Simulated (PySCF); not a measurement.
# Ac(amd)3 at several levels of theory

Computed with PySCF 2.14.0 (density fitting, no spin-orbit coupling) at the geometry relaxed with BP86:

```xyz
19
Ac(amd)3 (singlet)
Ac    0.0000    0.0000    0.0000
N     2.3497    0.2333    1.1299
N     2.3497   -0.2333   -1.1299
C     3.0244    0.0000    0.0000
H     4.1443    0.0000    0.0000
H     2.9561    0.4012    1.9379
H     2.9560   -0.4013   -1.9379
N    -1.3769    1.9183    1.1299
N    -0.9728    2.1516   -1.1299
C    -1.5122    2.6192    0.0000
H    -2.0721    3.5891    0.0000
H    -1.8255    2.3594    1.9379
H    -1.1305    2.7607   -1.9379
N    -0.9729   -2.1516    1.1299
N    -1.3769   -1.9183   -1.1299
C    -1.5122   -2.6192    0.0000
H    -2.0722   -3.5890    0.0000
H    -1.1305   -2.7606    1.9379
H    -1.8256   -2.3594   -1.9379
```

| level | basis | state | HOMO (eV) | gap (eV) | charge on Ac1 (e) | population of f-type functions on Ac1 (core shells left out) | dipole about the centre of mass (D) | largest force component (eV/Å) |
| --- | --- | --- | --- | --- | --- | --- | --- | --- |
| BP86 | Ac Stuttgart RSC 1997 with ECP60, N def2-SVP, C def2-SVP, H def2-SVP | singlet | -4.87 | 4.31 | 0.80 | 0.49 | 0.00 | 0.01 |
| M06-L | the same | singlet | -4.98 | 4.66 | 1.23 | 0.42 | 0.01 | 0.57 |
| revPBE | the same | singlet | -4.73 | 4.14 | 0.83 | 0.50 | 0.00 | 0.15 |
| TPSS | the same | singlet | -4.79 | 4.36 | 0.89 | 0.49 | 0.00 | 0.24 |

Charges are Mulliken's, which hang on the basis. The relaxation used the grid (50, 194), these runs (75, 302) or, all-electron (x2c bases, spin-free X2C Hamiltonian), (99, 590).

Problem. What does wB97X with Ac Stuttgart RSC 1997 with ECP60, N def2-SVP, C def2-SVP, H def2-SVP give here?

Solution. state singlet, HOMO (eV) -8.23, gap (eV) 8.35, charge on Ac1 (e) 1.02, population of f-type functions on Ac1 (core shells left out) 0.41, dipole about the centre of mass (D) 0.00, largest force component (eV/Å) 0.73. Time: 66 s on 4 threads of Intel(R) Xeon(R) CPU @ 2.80GHz (Skylake/Cascade Lake), with other jobs on the host, from an already converged density.

In the first row's basis the gap widens with exact exchange: 4.1 to 4.7 eV for revPBE, BP86, TPSS, M06-L (none); 8.4 eV for wB97X (rising or full at long range).

No frequency check is given that shows the relaxed geometry to be a minimum.
